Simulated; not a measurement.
Ionisation ladder of americium, from Am88+ to Am94+. Each ion is in the ground configuration listed by NIST, and IE = E(next ion) - E(this ion), with E = 0 for the bare nucleus. Method: scalar-relativistic Kohn-Sham, exchange-only LDA, spin-polarised, spherical densities, point nucleus; open shells are filled with parallel spins first (spin-orbit coupling, left out, can overturn this in heavy ions); computed with a radial shooting solver on a logarithmic mesh with Libxc functionals.

\begin{tabular}{lrrrrrrrrr}
species & configuration & E (hartree) & IE, Delta-SCF (eV) & -e(HOMO) (eV) & HOMO & <r> HOMO (bohr) & IE, NIST (eV) & kind & error (eV) \\ \hline
Am88+ & [He] 2s2 2p3 & -16341.1842 & 29759 & 29542 & 2p up & 0.0496 & 28500 & theory & +1259.1 \\
Am89+ & [He] 2s2 2p2 & -15247.5591 & 30217 & 30002 & 2p up & 0.0494 & 33700 & theory & -3482.6 \\
Am90+ & [He] 2s2 2p1 & -14137.0914 & 30666 & 30456 & 2p up & 0.0492 & 34300 & theory & -3633.6 \\
Am91+ & [He] 2s2 & -13010.1223 & 35198 & 35025 & 2s & 0.0527 & 35100 & theory & +98.0 \\
Am92+ & [He] 2s1 & -11716.6191 & 35676 & 35497 & 2s up & 0.0526 & 35549 & theory & +126.9 \\
Am93+ & [He] & -10405.5404 & 140558 & 139842 & 1s & 0.0129 & 139770 & theory & +789.0 \\
Am94+ & 1s1 & -5240.1114 & 142591 & 141868 & 1s up & 0.0129 & 142154 & theory & +437.2 \\
\end{tabular}

Reference values: NIST Atomic Spectra Database (exp. = measured, semi-emp. = semi-empirical, theory = theoretical value adopted there). Errors are taken from the NIST values before rounding. The ionisation energy per charge of the ion left behind rises most, in proportion, at Am93+ ([He]), from 383.62 to 1495.3 eV. Open shells are spherical and high-spin; term and fine-structure splittings are not resolved. Spin-orbit splitting is averaged out at the scalar-relativistic level. Nuclear size, the Breit interaction and QED, all absent here, shift the 1s and 2s values of heavy ions.

Time and hardware: 7 timed runs behind this took 0.03 to 0.07 s of wall time each (median 0.04 s), on one thread (processor not recorded).
